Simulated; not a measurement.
The same ligand exchange along the group Al, Ga, In.

Calculated with an electronic-structure code (gas phase, PBE0-D4/def2-TZVP geometries, no zero-point term in ΔE). CCSD(T)/CBS is the MP2 limit (def2-TZVPP, def2-QZVPP) plus CCSD(T) − MP2 in def2-TZVPP, frozen cores. This one scheme is used for every species. Functionals use def2-TZVPP. def2 core potentials past Kr. For Ga, In outer-core shells are correlated without core-valence functions, which leaves a few kJ/mol of doubt a bond. Scalar relativity is left out up to krypton. Each species was taken in one conformer, which may not be the lowest.

```csv
reaction,ωB97M-V (kJ/mol),MP2/CBS(def2) (kJ/mol),CCSD(T)/CBS(def2) (kJ/mol)
`C=[CH][AlH][F]` + `CC(C)N` → `CC(C)[NH][AlH][F]` + `C=C`,-83,-87,-85
`C=[CH][GaH][F]` + `CC(C)N` → `CC(C)[NH][GaH][F]` + `C=C`,-45,-51,-50
`C=[CH][InH][F]` + `CC(C)N` → `CC(C)[NH][InH][F]` + `C=C`,-23,-31,-30
```

Largest T1 diagnostic: 0.015, for `C=[CH][InH][F]`.

Wall times of runs on species here: PBE0-D4/def2-TZVP vibrational analysis (5 runs), 12 s to 4.8 min each. They ran on 2 to 4 threads of AMD EPYC 7R13 or Arm Neoverse V2 (where recorded). Some shared hosts; development build.
